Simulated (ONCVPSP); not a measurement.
## curium (Cm): excitation energies, all-electron against ONCV

curium, optimised norm-conserving Vanderbilt (ONCV), made with ONCVPSP 4.0.1 (PBE, scalar-relativistic). Core [Xe] 4f14 5d10 5f7, reference 6s2 6p6 6d1 7s2. Waves: 6s+7s: rc 2.30 bohr, ncon 4, nbas 8, qcut 4.2 1/bohr, 2 projectors; 6p: rc 2.40 bohr, ncon 4, nbas 9, qcut 7.1 1/bohr, 1 projector; 6d: rc 3.70 bohr, ncon 4, nbas 8, qcut 3.4 1/bohr, 1 projector. Local part: polynomial inside 1.90 bohr (lpopt 3, dvloc0 -1 Ha). Core correction: polynomial model core, fcfact 0.5.

Energies are relative to the spin-unpolarised reference configuration 6s2 6p6 6d1 7s2; without spin polarisation the order of configurations can differ from experiment. Not all tests gave a result: 1 of 4 tests not solved or not reliable.

```json
{"valence configuration": "6s2 6p6 6d1 7s1", "charge": "+1", "ΔE all-electron (eV)": "7.142", "error AE − PS (meV)": "-17"}
{"valence configuration": "6s2 6p6 6d1 7s0", "charge": "+2", "ΔE all-electron (eV)": "19.974", "error AE − PS (meV)": "-91"}
{"valence configuration": "6s2 6p6 6d1 7s0 7p2", "charge": "0", "ΔE all-electron (eV)": "7.340", "error AE − PS (meV)": "+78"}
```

Levels in the configuration 6s2 6p6 6d1 7s0:

```csv
level,all-electron (eV),pseudo (eV)
6s,-69.968,-70.445
6p,-39.802,-40.088
6d,-14.524,-14.639
```

The ONCVPSP run behind this needed 5.9 s on one thread (processor not recorded).
